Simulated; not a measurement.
Co14+, 13 electrons, occupied as [Ne] 3s2 4p1 (not the ground configuration). Method: scalar-relativistic Kohn-Sham, PBE, spin-polarised, spherical densities, finite nucleus; open shells are filled with parallel spins first; Fermi nuclear charge, rms radius 3.7875 fm; computed with a radial shooting solver on a logarithmic mesh with Libxc functionals.

Normalised radial functions P(r) = r R(r), r in bohr:

```
   r/bohr * 2s up, o 3s down (the largest magnitude, 2.1, reaches the edge; | marks zero, & curves that meet)
  0.00186                             |o*
 0.002097                             |o*
 0.002365                             |o *
 0.002688                             |o *
  0.00303                             | o*
 0.003417                             | o *
 0.003852                             | o *
 0.004378                             | o *
 0.004936                             | o  *
 0.005566                             |  o *
 0.006275                             |  o  *
 0.007132                             |  o   *
 0.008042                             |  o   *
 0.009067                             |   o   *
  0.01022                             |   o    *
  0.01162                             |   o    *
   0.0131                             |    o    *
  0.01477                             |    o     *
  0.01665                             |    o      *
  0.01893                             |     o     *
  0.02134                             |     o      *
  0.02406                             |     o      *
  0.02713                             |     o      *
  0.03059                             |     o      *
  0.03477                             |     o      *
   0.0392                             |    o      *
   0.0442                             |    o     *
  0.04983                             |   o    *
  0.05664                             |  o   *
  0.06386                             | o  *
    0.072                             o*
  0.08118                           & |
  0.09226                       * o   |
    0.104                  *     o    |
   0.1173              *       o      |
   0.1322          *         o        |
   0.1503       *           o         |
   0.1695    *             o          |
   0.1911  *                o         |
   0.2154  *                 o        |
   0.2448   *                  o      |
   0.2761     *                    o  |
   0.3113        *                    |o
   0.3509           *                 |    o
   0.3957               *             |         o
   0.4497                   *         |             o
   0.5071                      *      |                o
   0.5717                         *   |                 o
   0.6446                          *  |                 o
   0.7326                            *|                o
    0.826                            *|             o
   0.9314                             *          o
     1.05                             *       o
    1.193                             *    o
    1.346                             *  o
    1.517                             *o
    1.711                             *o
    1.944                             &
    2.192                             &
    2.472                             &
    2.787                             &
    3.167                             &
    3.571                             &
    4.026                             &
```

2s up: eigenvalue -1357.5 eV, 1 radial node at r = 0.0756 bohr, <r> = 0.252 bohr, 90 % of the charge inside 0.390 bohr. 3s down: eigenvalue -473.16 eV, 2 radial nodes at r = 0.0728, 0.305 bohr, <r> = 0.650 bohr, 90 % of the charge inside 0.945 bohr.

Time and hardware: the calculation behind this took 0.12 s (wall time) on one thread (processor not recorded).
